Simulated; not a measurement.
Reactions of `CN(C)CCCN`.

Calculated with an electronic-structure code (gas phase, PBE0-D4/def2-TZVP geometries, no zero-point term in ΔE). CBS: MP2 limit from def2 TZ/QZ plus the TZ coupled-cluster correction, frozen cores. This one scheme is used for every species, atoms too. Functionals use def2-TZVPP. No spin–orbit coupling; open shells (•) take unrestricted orbitals. Spin–orbit coupling would lower the free atoms: a little for C. Each species was taken in one conformer, which may not be the lowest.

| reaction | ωB97M-V (eV) | HF/CBS(def2) (eV) |
| --- | --- | --- |
| `CN(C)CCCN` + H₂ → `CCN(C)C` + CH₃NH₂ | -0.51 | -0.85 |
| `CN(C)CCCN` + H₂O → `CN(C)CO` + `CCN` | 0.27 | 0.01 |
| `CN(C)CCCN` + H₂ → `CN(C)C` + `CCN` | -0.55 | -0.94 |
| `CN(C)CCCN` + H–F → `NCCCF` + dimethylamine | 0.28 | -0.12 |
| `CN(C)CCCN` + H₂ → `CCCN` + dimethylamine | -0.70 | -1.10 |
| `CN(C)CCCN` + CH₃NH₂ → `CNCCN` + `CN(C)C` | 0.22 | 0.07 |
| `CN(C)CCCN` + `BN` → `BNCCN` + `CN(C)C` | 0.24 | 0.09 |
| `CN(C)CCCN` → 5 C• + 14 H• + 2 N• | 83.47 | 60.38 |
| `CN(C)CCCN` + dichlorosilane → `NC[SiH](Cl)Cl` + `CCN(C)C` | -0.35 | -0.31 |
| `CN(C)CCCN` + `PS` → `NCSP` + `CCN(C)C` | -0.02 | -0.04 |

**Question.** Give the CCSD(T)/CBS values in the same order. (Best estimate.)

**Answer.** Computed: -0.51, 0.34, -0.54, 0.39, -0.69, 0.24, 0.24, 83.12, -0.33, -0.04 eV.

Largest T1 diagnostic: 0.012, for `BN`.

Wall-clock times of runs on species here: PBE0-D4/def2-TZVP vibrational analysis (15 runs), 0.15 s to 3.4 min each. They ran on 2 to 4 threads of various Arm Neoverse and Intel Xeon processors (where recorded), plus one NVIDIA H100 GPU for one of the runs. Some shared hosts and GPUs; development build.
